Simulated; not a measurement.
The numbers below are computed, except where a source is named.
Am II, 94 electrons, occupied as [Rn] 5f7 7s1. Level of theory: scalar-relativistic Kohn-Sham, exchange-only LDA, spin-polarised, spherical densities, finite nucleus; open shells are filled with parallel spins first (spin-orbit coupling, left out, can overturn this in heavy ions); Fermi nuclear charge, rms radius 5.9048 fm (a radial shooting solver on a logarithmic mesh with Libxc functionals).

Unscreened Slater integrals over Kohn-Sham orbitals (hartree). They are taken over the spin-up orbitals.

integral      value
F0(5f,5f)   0.68913
F2(5f,5f)   0.33390
F4(5f,5f)   0.21529
F6(5f,5f)   0.15709
F0(5f,7s)   0.30583
G3(5f,7s)  0.021139
F0(5f,6p)   0.57305
F2(5f,6p)   0.25790
G2(5f,6p)   0.18156
G4(5f,6p)   0.13131
F0(5f,6s)   0.66174
G3(5f,6s)   0.21420
F0(7s,7s)   0.24393
F0(7s,6p)   0.29816
G1(7s,6p)  0.030733
F0(7s,6s)   0.30525
G0(7s,6s)  0.011753
F0(6p,6p)   0.51877
F2(6p,6p)   0.28210
F0(6p,6s)   0.57080
G1(6p,6s)   0.35023
F0(6s,6s)   0.64999

Derived for the open shells (J is the average intra-shell exchange parameter used in DFT+U). 5f: F4/F2 = 0.645, F6/F2 = 0.470, J = (286 F2 + 195 F4 + 250 F6)/6435 = 0.02747 hartree.

Cost: the calculation behind this took 4.3 s of wall time on one thread (processor not recorded).
